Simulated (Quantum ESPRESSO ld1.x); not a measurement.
The numbers below are computed, except where a source is named.
Input (ld1.x (Quantum ESPRESSO 7.5)):

```
 &input
    zed=87.0,
    iswitch=1,
    rel=0,
    dft='SLA-VWN',
    config='[Kr] 4d10 4f14 5s2',
    prefix='ld1',
    max_out_wfc=37,
    file_charge='ld1.rho',
 /
```

Command: `OMP_NUM_THREADS=1 ld1.x < ld1.in > ld1.out`

It prints:

```
     Program LD1 v.7.5 starts

     --------------------------- All-electron run ----------------------------

     atomic number is 87.00
     dft =SLA-VWN   lsd =0 sic =0 latt =0  beta=0.20 tr2=1.0E-14
     Exchange-correlation= SLA-VWN
                           (   1   2   0   0   0   0   0)
     mesh =2009 r(mesh) =  99.29467 a.u. xmin = -7.00 dx = 0.00800
     1 Ry =  13.60569312 eV

     n l     nl                  e(Ry)          e(Ha)          e(eV)
     1 0     1S 1( 2.00)     -6614.3612     -3307.1806    -89992.9684
     2 0     2S 1( 2.00)     -1170.5029      -585.2514    -15925.5030
     2 1     2P 1( 6.00)     -1132.0463      -566.0231    -15402.2742
     3 0     3S 1( 2.00)      -321.7317      -160.8659     -4377.3833
     3 1     3P 1( 6.00)      -303.1099      -151.5549     -4124.0198
     4 0     4S 1( 2.00)      -110.1218       -55.0609     -1498.2833
     4 1     4P 1( 6.00)      -101.6897       -50.8448     -1383.5583
     3 2     3D 1(10.00)      -268.2724      -134.1362     -3650.0323
     4 2     4D 1(10.00)       -86.0141       -43.0070     -1170.2809
     4 3     4F 1(14.00)       -64.4686       -32.2343      -877.1402
     5 0     5S 1( 2.00)       -52.5596       -26.2798      -715.1101

     final scf error:  1.1E-15 reached in  19 iterations

     Etot =  -44435.075700 Ry,  -22217.537850 Ha, -604570.003869 eV

     Ekin =   44423.848648 Ry,   22211.924324 Ha,  604417.252048 eV
     Encl = -102599.322218 Ry,  -51299.661109 Ha,-1395934.892726 eV
     Eh   =   14469.219023 Ry,    7234.609512 Ha,  196863.753760 eV
     Exc  =    -728.821153 Ry,    -364.410577 Ha,   -9916.116951 eV

     normalization and overlap integrals

     s(1S/1S) =  1.000000  <r> =   0.0174  <r2> =    0.0004  r(max) =   0.0116
     s(1S/2S) = -0.000000
     s(1S/3S) =  0.000000
     s(1S/4S) = -0.000000
     s(1S/5S) = -0.000000
     s(2S/2S) =  1.000000  <r> =   0.0729  <r2> =    0.0062  r(max) =   0.0627
     s(2S/3S) =  0.000000
     s(2S/4S) =  0.000000
     s(2S/5S) =  0.000000
     s(2P/2P) =  1.000000  <r> =   0.0615  <r2> =    0.0046  r(max) =   0.0485
     s(2P/3P) = -0.000000
     s(2P/4P) =  0.000000
     s(3S/3S) =  1.000000  <r> =   0.1824  <r2> =    0.0379  r(max) =   0.1703
     s(3S/4S) = -0.000000
     s(3S/5S) = -0.000000
     s(3P/3P) =  1.000000  <r> =   0.1732  <r2> =    0.0346  r(max) =   0.1598
     s(3P/4P) =  0.000000
     s(4S/4S) =  1.000000  <r> =   0.3907  <r2> =    0.1715  r(max) =   0.3731
     s(4S/5S) =  0.000000
     s(4P/4P) =  1.000000  <r> =   0.3907  <r2> =    0.1726  r(max) =   0.3701
     s(3D/3D) =  1.000000  <r> =   0.1503  <r2> =    0.0263  r(max) =   0.1247
     s(3D/4D) = -0.000000
     s(4D/4D) =  1.000000  <r> =   0.3879  <r2> =    0.1725  r(max) =   0.3556
     s(4F/4F) =  1.000000  <r> =   0.3759  <r2> =    0.1644  r(max) =   0.3055
     s(5S/5S) =  1.000000  <r> =   0.7493  <r2> =    0.6238  r(max) =   0.7424

     ------------------------ End of All-electron run ------------------------
```

Run on one thread of a shared host, so times are rough (Intel(R) Xeon(R) Processor @ 2.60GHz): 0.36 s of CPU time, 1.1 s wall, 19 iterations on 2009 mesh points.
